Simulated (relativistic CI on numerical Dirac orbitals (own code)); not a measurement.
Computed by Dirac-Coulomb-Breit CI, orbitals from a KLI potential per configuration, model QED (radiative potential, 1s self-energy scaled to tabulated hydrogen-like ionisation energies), unscaled Slater integrals (own radial code, finite nucleus).

Configuration list (outside the closed core [Ne]): 3s²3p⁶3d⁷, 3s²3p⁵3d⁸, 3s²3p⁴3d⁹, 3s3p⁶3d⁸, 3p⁶3d⁹, 3s3p⁵3d⁹, 3s²3p⁶3d⁶4s, 3s²3p⁶3d⁶4p, 3s²3p⁴3d⁸4s, 3s²3p⁶3d⁶4d, 3s²3p⁴3d⁸4p, 3s²3p⁵3d⁷4s, 3s²3p⁶3d⁶4f, 3s²3p⁴3d⁸4d, 3s²3p⁵3d⁷4p, 3s3p⁵3d⁸4s, 3s²3p⁶3d⁵4s², 3s3p⁵3d⁸4p, 3s²3p⁵3d⁷4d, 3s²3p⁶3d⁵4s4p, 3s3p⁶3d⁷4s, 3s3p⁵3d⁸4d, 3s²3p⁵3d⁷4f, 3p⁶3d⁸4s, 3s²3p⁶3d⁶5s, 3s²3p⁶3d⁵4s4d, 3s²3p⁶3d⁶5p, 3s²3p⁵3d⁶4s², 3s3p⁶3d⁷4p, 3p⁶3d⁸4p, 3s²3p⁶3d⁶5d, 3s²3p⁶3d⁶5f, 3s3p⁶3d⁶4s², 3s²3p⁵3d⁷5s. Levels of other configurations are missing.

At this charge energies of transitions that change n are usually good to better than 1 %, and those within a shell (Δn = 0) to a few per cent.

Outline of the computed level scheme of Th LXVI. Lowest level of each configuration: 3s²3p⁶3d⁷ ⁴F9/2 at 0.00 eV; 3s²3p⁵3d⁸ ⁴G°11/2 at 619.58 eV.

Some strong electric-dipole decays among the lowest 45 levels: 3s²3p⁵3d⁸ ⁴D°7/2 → 3s²3p⁶3d⁷ ⁴F9/2 (4.5e+12 s⁻¹); 3s²3p⁵3d⁸ ²G°7/2 → 3s²3p⁶3d⁷ ⁴F9/2 (3.6e+12 s⁻¹); 3s²3p⁵3d⁸ ⁴S°3/2 → 3s²3p⁶3d⁷ ⁴P5/2 (3.6e+12 s⁻¹); 3s²3p⁵3d⁸ ²G°9/2 → 3s²3p⁶3d⁷ ²H11/2 (3.5e+12 s⁻¹); 3s²3p⁵3d⁸ ²P°3/2 → 3s²3p⁶3d⁷ ²D5/2 (3.3e+12 s⁻¹); 3s²3p⁵3d⁸ ²P°1/2 → 3s²3p⁶3d⁷ ²P3/2 (2.8e+12 s⁻¹); 3s²3p⁵3d⁸ ²G°7/2 → 3s²3p⁶3d⁷ ²H9/2 (2.4e+12 s⁻¹); 3s²3p⁵3d⁸ ⁴D°5/2 → 3s²3p⁶3d⁷ ⁴F7/2 (2.3e+12 s⁻¹).

LS names give the leading component of a level, which can be under half, so a name can repeat, a term be missing and a line seem to break the LS rules.

Cost: the calculation behind this needed 11 s on one thread (processor not recorded).
